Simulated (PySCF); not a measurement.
Excitations are Tamm–Dancoff values on a coarser integration grid. The basis has no diffuse functions, so Rydberg states are missing or too high.

Cartesian coordinates (Å):
```xyz
5

S     -2.0336    -0.9127    -0.1759
C     -0.7004    -0.0436    -0.2414
S     -0.0765     1.6295    -0.4406
C      0.7011     0.0279    -0.1983
S      2.1093    -0.7011    -0.0483
```
Charge 0, multiplicity 1.

Problem. Give the T1 excitation (TDA), brightest of the four lowest singlets (TDA) and dipole moment at the level ωB97X-D3(BJ)/def2-TZVP // B3LYP-D3(BJ)/def2-TZVP (PySCF).

Solution. 
```yaml
T1 excitation (TDA): 1.42 eV
brightest of the four lowest singlets (TDA): 3.90 eV
dipole_moment: 1.26 D
```
